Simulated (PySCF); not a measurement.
# How methods differ on the ionisation energy of Ds⁸²⁺

Ds⁸²⁺ [Ar] 3d10 (1S) → Ds⁸³⁺ [Ar] 3d9 (2D), as a difference of total energies. Computed with PySCF 2.14 in an uncontracted even-tempered set (16 s from 31 bohr⁻², ratio 2.5; 10 p from 40 bohr⁻², ratio 2.5; 7 d from 40 bohr⁻², ratio 2.5; 4 f from 160 bohr⁻², ratio 2.7; 3 g from 240 bohr⁻², ratio 2.7), with no relativity, point nucleus. Correlated levels: outer shells: [Ne] frozen; virtual orbitals above 40 to 60 times the deepest correlated orbital energy dropped. The calculations carry no spin-orbit coupling.

```csv
method,ionisation energy (eV)
UHF,11755.9
LDA,11748.8
PBE,11748.2
PBE0,11750.8
r2SCAN,11751.7
PBEsol,11748.1
M06,11752.0
MP2 (outer shells),11757.4
SCS-MP2 (outer shells),11757.2
```

A first-order spin-orbit estimate (lowest level to lowest level, LS coupling) adds -148.2 eV.

All relativistic terms are absent from these numbers, so their closeness to the reference says little about the methods.

For comparison: 11730 ± 170 eV (theoretical estimate listed by NIST; NIST Atomic Spectra Database, ionization energies).
